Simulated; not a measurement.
Isolated molecules relaxed with PBE0-D4/def2-TZVP; ΔE leaves out vibrations. CBS: MP2 limit from def2 TZ/QZ plus the TZ coupled-cluster correction, frozen cores. DFT in def2-TZVPP. def2 core potentials past Kr. For Sn outer-core shells are correlated without core-valence functions, which leaves a few kJ/mol of doubt a bond. Close contacts that the SMILES don't draw, and that count in the energies: Cl···B 2.08 Å in `BC(C)(F)Cl`.

Consider the formal exchange of groups at a B–C bond: `BC(C)(F)Cl` + `Cl[SiH2][SnH3]` → `B[SiH](Cl)[SnH3]` + `CC(F)Cl`.

(1) Is it downhill or uphill in electronic energy at CCSD(T)/CBS, and by how much? (Best estimate.)

(2) What do these levels give: BLYP-D4, r2SCAN-D4, BHLYP-D4, BHLYP, MP2/def2-TZVPP, CCSD(T)/def2-TZVPP? (Estimate.)

Largest T1 diagnostic among the species: 0.013.

Answers

(1) The calculation gave: Uphill: ΔE = +21.7 kJ/mol.

(2) Computed: BLYP-D4 24.9, r2SCAN-D4 23.7, BHLYP-D4 37.1, BHLYP 40.3, MP2/def2-TZVPP 20.2, CCSD(T)/def2-TZVPP 23.7 kJ/mol.

Leaving LDA and LC-ωPBE aside and taking each functional with its dispersion term where it has one, the values, not all of them listed here, spread over 23.1 kJ/mol, from PBE-D4 to BHLYP-D4. LDA lies −3.3 kJ/mol from PBE without D4. From PBE to PBE0 (25 % exact exchange), in def2-TZVPP and without D4, ΔE moves by +5.9 kJ/mol.

Wall times of runs on species here (8 to 10 atoms): BLYP-D4/def2-TZVPP single point (4 runs), 1.6 to 2.8 s each; PBE0-D4/def2-TZVPP single point (4 runs), 2.1 to 3.8 s each; r2SCAN-D4/def2-TZVPP single point (4 runs), 3.5 to 7 s each; PBE0-D4/def2-TZVP vibrational analysis (4 runs), 86 s to 2.3 min each. They ran on 2 to 4 threads of Arm Neoverse V1 or Arm Neoverse V2 (where recorded). Some hosts were shared, and the program was a development build.
